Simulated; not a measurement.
```yaml
crystal:
  periodic: [false, false, false]
  atoms:
    - {symbol: Fe, position_ang: [-0.000064, -0.000007, -0.000039]}
    - {symbol: C, position_ang: [0.002488, -0.010332, 1.796479]}
    - {symbol: O, position_ang: [0.004135, -0.017109, 2.943356]}
    - {symbol: C, position_ang: [-0.002821, 0.009380, -1.796578]}
    - {symbol: O, position_ang: [-0.004669, 0.015163, -2.943463]}
    - {symbol: C, position_ang: [1.791183, 0.013992, -0.002672]}
    - {symbol: O, position_ang: [2.941194, 0.023171, -0.004308]}
    - {symbol: C, position_ang: [-0.906727, 1.544885, 0.009670]}
    - {symbol: O, position_ang: [-1.488607, 2.536846, 0.015828]}
    - {symbol: C, position_ang: [-0.884237, -1.557900, -0.007013]}
    - {symbol: O, position_ang: [-1.451885, -2.558089, -0.011259]}
basis:
  gaussian: {orbitals: cc-pVTZ}
total_charge: 1
magnetization: {spin_polarized: true, initial_magnetization: 1}
hamiltonian: {xc: {name: wPBEh}}
```

```sh
$ dft run in.yaml --threads 4 --pin off --events-out ev --progress --plain --max-ram 8704MiB
```

Shortened log:

```
Functional definition: wPBEh
2311 factors; their error is unknown
125 factors; integrals over basis functions are off by at most 2.4e-7 eV
mean field evaluation 1: about -49761.0146 eV, gradient 1.0e2 eV
mean field evaluation 2: about -49480.7210 eV, gradient 2.6e2 eV
mean field evaluation 4: about -49731.5025 eV, gradient 1.6e2 eV
mean field evaluation 8: about -49785.5842 eV, gradient 2.2e-1 eV
mean field evaluation 16: about -49785.5845 eV, gradient 3.1e-4 eV
mean field evaluation 32: about -49785.5844 eV, gradient 7.6e-4 eV
mean field -49785.58448953 eV, -1829.5864841090 hartree, gradient 1.1e-6 eV, S^2 0.763143; 4 other end points of the search recorded, 0 dependent functions left out
reference -49785.58453601 eV, -1829.5864858173 hartree; 48, 47 occupied and 320, 321 virtual orbitals, 2311 factors
Total energy: -49785.58453601 eV, -1829.5864858173 hartree
```

Hardware: 4 threads of Intel Xeon 6975P-C on a shared host. Wall time 3.9 min, peak host memory 3.6 GiB.
